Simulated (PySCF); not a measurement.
The 12-electron isoelectronic series, spin-free X2C

All values are computed (PySCF 2.14, energy differences of UHF-based or UKS calculations, no spin-orbit coupling). Each ion has its own even-tempered basis scaled to its charge (16s13p4d4f for the first); frozen: 1s2. Ionisation energies in eV, correlation energies of the ion in mhartree.

```tsv
ion	configuration	UHF	MP2 (outer shells)	CCSD (outer shells)	CCSD(T) (outer shells)	LDA	PBE	PBE0	E_corr MP2	E_corr CCSD(T)	NIST (with spin-orbit, Breit and QED)
Lr⁹¹⁺	[Ne] 3s2 (1S)	16062.2	16065.1	16065.2	16065.2	16068.2	16078.6	16074.8	-516.9	-520.4	16000 ± 300 (t)
Rf⁹²⁺	[Ne] 3s2 (1S)	16479.1	16482.0	16482.1	16482.1	16485.1	16495.9	16492.0	-519.3	-522.5	16400 ± 400 (t)
Db⁹³⁺	[Ne] 3s2 (1S)	16904.8	16907.7	16907.8	16907.8	16910.9	16922.0	16917.9	-521.7	-524.8	16900 ± 400 (t)
Sg⁹⁴⁺	[Ne] 3s2 (1S)	17339.8	17342.6	17342.7	17342.7	17345.8	17357.3	17353.2	-523.8	-526.7	17300 ± 400 (t)
Bh⁹⁵⁺	[Ne] 3s2 (1S)	17784.9	17787.7	17787.8	17787.8	17791.0	17802.7	17798.5	-526.5	-529.2	17700 ± 400 (t)
Mt⁹⁷⁺	[Ne] 3s2 (1S)	18703.2	18706.1	18706.1	18706.1	18709.3	18721.9	18717.5	-531.8	-534.1	18700 ± 400 (t)
Ds⁹⁸⁺	[Ne] 3s2 (1S)	19176.6	19179.4	19179.4	19179.4	n/a	n/a	n/a	-534.8	-537.0	19100 ± 500 (t)
```

Question: Interpolate the row of Hs⁹⁶⁺.

Answer: configuration [Ne] 3s2 (1S); UHF 18238.9; MP2 (outer shells) 18241.8; CCSD (outer shells) 18241.8; CCSD(T) (outer shells) 18241.8; LDA 18245.0; PBE 18257.2; PBE0 18252.9; E_corr MP2 -528.9; E_corr CCSD(T) -531.4; NIST (with spin-orbit, Breit and QED) 18200 ± 400 (t).

Each ion has its own basis, which adds noise of up to about 0.1 % along the series.

NIST values marked (s) are semi-empirical, (t) theoretical. Open shells are high-spin determinants of the terms that Hund's rules give.
